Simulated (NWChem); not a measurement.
System meant: CH₅AlF₂S; SMILES of its parts S.[CH3][Al]([F])[F]

The following NWChem deck was run.

```
start job
memory heap 200 mb stack 900 mb global 1100 mb
geometry units angstroms noautoz
  Al     0.014541     0.644600     0.089484
  F      1.091566     0.577358    -1.216933
  F      0.795822     0.640620     1.593074
  C     -1.758663     1.416018    -0.114628
  H     -2.426073     1.129367     0.724154
  H     -2.237608     1.089961    -1.060914
  H     -1.711145     2.525102    -0.134115
  S     -0.266615    -1.932476     0.117152
  H      0.776438    -1.937149    -0.763631
  H      0.571865    -1.894768     1.193890
end
basis spherical
  * library def2-svp
end
dft
  xc b3lyp
  iterations 4
  mulliken
end
task dft energy
```

End of the output:

```
    Atom       Charge   Shell Charges
 -----------   ------   -------------------------------------------------------
    1 Al  13    12.60   2.00  1.93  0.51  0.21  5.81  0.91  0.60  0.62
    2 F    9     9.27   1.98  1.01  0.78  3.22  2.28  0.00
    3 F    9     9.27   1.98  1.01  0.78  3.22  2.28  0.00
    4 C    6     6.31   1.96  0.59  0.35  1.87  1.49  0.04
    5 H    1     0.96   0.62  0.27  0.07
    6 H    1     0.96   0.62  0.27  0.07
    7 H    1     0.96   0.62  0.27  0.07
    8 S   16    15.73   2.00  1.95  0.98  0.64  5.81  1.89  2.40  0.06
    9 H    1     0.97   0.60  0.29  0.08
   10 H    1     0.97   0.60  0.29  0.08

 center of mass
 --------------
 x =   0.11386147 y =   0.01068586 z =   0.00000000

 moments of inertia (a.u.)
 ------------------
         945.166788127426           0.000137728626           0.000000000000
           0.000137728626         601.104789244281           0.000000000000
           0.000000000000           0.000000000000         978.807719940156

     Multipole analysis of the density
     ---------------------------------

     L   x y z        total         alpha         beta         nuclear
     -   - - -        -----         -----         ----         -------
     0   0 0 0     -0.000000    -29.000000    -29.000000     58.000000

     1   1 0 0     -0.481086     -0.240543     -0.240543      0.000000
     1   0 1 0     -1.162282     -0.581141     -0.581141     -0.000000
     1   0 0 1      0.000000      0.000000      0.000000      0.000000

     2   2 0 0    -33.875792   -106.735647   -106.735647    179.595503
     2   1 1 0     -2.205995     10.817889     10.817889    -23.841772
     2   1 0 1     -0.000000     -0.000000     -0.000000      0.000000
     2   0 2 0    -27.962404   -193.660804   -193.660804    359.359205
     2   0 1 1      0.000000      0.000000      0.000000      0.000000
     2   0 0 2    -34.493512    -87.764019    -87.764019    141.034526

 ------------------------------------------------------------------------
 dft energy failed                                                                                  0
 ------------------------------------------------------------------------
 ------------------------------------------------------------------------
  current input line :
    23: task dft energy
 ------------------------------------------------------------------------
 ------------------------------------------------------------------------
 This type of error is most commonly associated with calculations not reaching convergence criteria
 ------------------------------------------------------------------------
 For more information see the NWChem manual at https://nwchemgit.github.io

0:dft energy failed:Received an Error in Communication
```

Question: Find the fault in this run and fix the input.

Answer: The run did not converge; its last values are not results. Cause: the SCF was allowed too few iterations. This input runs:
```
start job
memory heap 200 mb stack 900 mb global 1100 mb
geometry units angstroms noautoz
  Al     0.014541     0.644600     0.089484
  F      1.091566     0.577358    -1.216933
  F      0.795822     0.640620     1.593074
  C     -1.758663     1.416018    -0.114628
  H     -2.426073     1.129367     0.724154
  H     -2.237608     1.089961    -1.060914
  H     -1.711145     2.525102    -0.134115
  S     -0.266615    -1.932476     0.117152
  H      0.776438    -1.937149    -0.763631
  H      0.571865    -1.894768     1.193890
end
basis spherical
  * library def2-svp
end
dft
  xc b3lyp
  iterations 150
  mulliken
end
task dft energy
```
It converges to -881.24905 Ha (B3LYP/def2-SVP).
